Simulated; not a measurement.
The gradient vanishes at this geometry of ClH4O2Si2 (charge +1) (point group C1).

```xyz
9

Si    -0.3876    -0.8495     0.0247
O      0.4532    -0.2534    -1.2792
Si     1.6836    -0.1344    -0.1307
Cl     2.0958     1.7371     0.4646
O     -1.5707     0.4738     0.5136
H     -1.4079    -1.8851    -0.2123
H      2.8843    -0.9505    -0.3444
H     -1.2581     1.3610     0.7516
H     -2.4928     0.5007     0.2120
```
Charge +1, spin multiplicity 1.

### Question
Minimum or saddle, according to PBE0-D3(BJ)/def2-TZVP, restricted?

### Answer
Minimum. Modes (cm⁻¹): 73, 144, 190, 232, 259, 353, 422, 513, 548, 614, 661, 723, 779, 796, 881, 941, 1639, 2294, 2323, 3713, 3800. The finite-difference Hessian keeps the D3 coordination weights fixed. Another start of this set ends 84.0 kJ/mol lower at this level ([H]/[O+]=[Si](\O)[SiH2]Cl; Cs).
